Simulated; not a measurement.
Reactions of `[SiH3][SiH2]SS`.

Calculated with an electronic-structure code (gas phase, PBE0-D4/def2-TZVP geometries, no zero-point term in ΔE). CCSD(T)/CBS is the MP2 limit (def2-TZVPP, def2-QZVPP) plus CCSD(T) − MP2 in def2-TZVPP, frozen cores. This one scheme is used for every species, atoms too. For atomizations the MP2-based limit and the directly extrapolated one differ by several kJ/mol either way, and by 10 to 25 for some Ge, Se and Sn compounds, so smaller differences from it don't rank the levels. DFT in def2-TZVPP. Open shells (•) are unrestricted, without spin–orbit coupling. Spin–orbit coupling would lower the free atoms: a little for S, Si. For Se outer-core shells are correlated without core-valence functions, so the limit isn't a true one: a few kJ/mol of doubt a bond, and 10 to 20 or more in all where bonds break to atoms. Scalar relativity is left out up to krypton. One conformer a species, not always the lowest.

```json
{"reaction": "`[SiH3][SiH2]SS` + `NB[SeH]` → `[SiH3]NB[SeH]` + `[SiH3]SS`", "CCSD(T)/CBS(def2) (eV)": "?"}
{"reaction": "`[SiH3][SiH2]SS` + `O[SiH2]S` → `[SiH3][SiH2]O[SiH2]S` + `SS`", "CCSD(T)/CBS(def2) (eV)": "-0.40"}
{"reaction": "`[SiH3][SiH2]SS` + `CC[SeH]` → `CC[Se][SiH3]` + `[SiH3]SS`", "CCSD(T)/CBS(def2) (eV)": "-0.60"}
{"reaction": "`[SiH3][SiH2]SS` + `OCO` → `OC(O)[SiH2][SiH3]` + `SS`", "CCSD(T)/CBS(def2) (eV)": "0.92"}
{"reaction": "`[SiH3][SiH2]SS` + H₂O → `O[SiH2]SS` + SiH₄", "CCSD(T)/CBS(def2) (eV)": "-0.99"}
{"reaction": "`[SiH3][SiH2]SS` + HCl → `SS[SiH2]Cl` + SiH₄", "CCSD(T)/CBS(def2) (eV)": "-1.02"}
{"reaction": "`[SiH3][SiH2]SS` → `[SiH3]SS` + `[SiH2]`", "CCSD(T)/CBS(def2) (eV)": "2.48"}
{"reaction": "`[SiH3][SiH2]SS` + `O[Si]O` → `O[Si]O[SiH3]` + `[SiH3]SS`", "CCSD(T)/CBS(def2) (eV)": "?"}
{"reaction": "`[SiH3][SiH2]SS` + silanol → `[SiH3]O[SiH2][SiH3]` + `SS`", "CCSD(T)/CBS(def2) (eV)": "?"}
{"reaction": "`[SiH3][SiH2]SS` → 6 H• + 2 S• + 2 Si•", "CCSD(T)/CBS(def2) (eV)": "29.43"}
```

Fill in the missing values. (An estimate is asked.)

The calculation gave: `[SiH3][SiH2]SS` + `NB[SeH]` → `[SiH3]NB[SeH]` + `[SiH3]SS`: -0.42 eV; `[SiH3][SiH2]SS` + `O[Si]O` → `O[Si]O[SiH3]` + `[SiH3]SS`: -0.97 eV; `[SiH3][SiH2]SS` + silanol → `[SiH3]O[SiH2][SiH3]` + `SS`: -0.40 eV.

Largest T1 diagnostic: 0.015, for `O[Si]O`.

Wall-clock times of runs on species here (2 to 13 atoms): PBE0-D4/def2-TZVPP single point (21 runs), 0.2 to 6 s each; PBE0-D4/def2-TZVP relaxation (21 runs), 0.65 s to 3.1 min each; MP2/def2-QZVPP single point (13 runs), 4.3 to 41 s each; PBE0-D4/def2-TZVP vibrational analysis (17 runs), 0.8 s to 3.2 min each. They ran on 2 to 4 threads of various AMD EPYC, Arm Neoverse and Intel Xeon processors (where recorded). Some hosts were shared, and the program was a development build.
